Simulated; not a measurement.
Correlation energies from several functionals, in hartree. Species: Se+ [Ar] 3d10 4s2 4p3; O+ [He] 2s2 2p3; Al+ [Ne] 3s2; Hg [Hg]; Cu [Ar] 3d10 4s1. All-electron calculation, non-relativistic Kohn-Sham, PBE, spin-polarised, spherical densities, point nucleus. Program: a radial shooting solver on a logarithmic mesh with Libxc functionals. Every spin shell is full or empty, so the densities are truly spherical. Functionals are evaluated on that one density, not self-consistently.

functional,Se+,O+,Al+,Hg,Cu
PW92,-2.9851,-0.45912,-0.93079,-8.3220,-2.5436
VWN5,-2.9995,-0.46177,-0.93519,-8.3557,-2.5558
PZ,-2.9793,-0.45207,-0.92838,-8.3288,-2.5387
Wigner,-1.6819,-0.27352,-0.61587,-4.3261,-1.5138
Chachiyo,-2.9397,-0.44412,-0.91346,-8.2303,-2.5035
PBEsol,-1.8161,-0.22637,-0.50049,-5.4878,-1.5388
AM05,-2.7579,-0.40993,-0.83760,-7.8407,-2.3404
OP (B88),-1.5218,-0.20869,-0.46347,-4.2556,-1.3182
TPSS,-1.5890,-0.19315,-0.42738,-4.9011,-1.3438
SCAN,-1.5934,-0.18931,-0.42611,-4.9442,-1.3645
B95,-1.9034,-0.20779,-0.49518,-6.0735,-1.5987
Tao-Mo,-1.5143,-0.16149,-0.38282,-4.7931,-1.2775

Cost: 5 timed runs behind this took 0.15 to 0.43 s of wall time each (median 0.28 s), on one thread (processor not recorded).
